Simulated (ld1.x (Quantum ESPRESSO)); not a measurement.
## Bi: PAW pseudisation with PBEsol, scalar-relativistic reference atom.

- Element: bismuth (Bi)
- Generator: ld1.x (Quantum ESPRESSO) 7.5
- Type: PAW
- Functional: PBEsol
- Relativity: scalar-relativistic
- Frozen core: [Kr] 4d10 4f14
- Valence charge: 23
- Reference configuration: 5s2 5p6 5d10 6s2 6p3
- Partial waves: 5s (bound): rcut 1.05, rcutus 1.30 bohr; 6s (bound): rcut 1.05, rcutus 1.30 bohr; 5p (bound): rcut 1.25, rcutus 1.40 bohr; 6p (bound): rcut 1.25, rcutus 1.40 bohr; 5d (bound): rcut 1.60, rcutus 1.85 bohr; 5d channel at 1.6 Ry: rcut 1.60, rcutus 1.85 bohr
- Local potential: all-electron potential smoothed inside 1.10 bohr (lloc = -1)
- Core correction: Bessel-smoothed model core, default radius (core density twice the valence density)
- Augmentation charge: PSQ, inside the norm-conserving radii

All-electron outer shells of the reference configuration (PBEsol, scalar-relativistic, ld1.x):

| shell | level (eV) | outermost node (bohr) | outermost maximum (bohr) |
| --- | --- | --- | --- |
| 4d | -429.87 | 0.19 | 0.38 |
| 5s | -157.81 | 0.44 | 0.77 |
| 4f | -152.63 | – | 0.34 |
| 5p | -95.82 | 0.48 | 0.86 |
| 5d | -27.06 | 0.51 | 1.03 |
| 6s | -14.53 | 0.98 | 1.86 |
| 6p | -4.60 | 1.14 | 2.44 |

Does the generator finish with these settings?

No. ld1.x (Quantum ESPRESSO) 7.5 stopped with "new_paw_hamiltonian: negative rho": the spherical valence density built from the smooth waves and the augmentation charge turned negative at some radius.

Time and hardware: the run behind this lasted 0.23 s of wall time on one thread (processor not recorded).
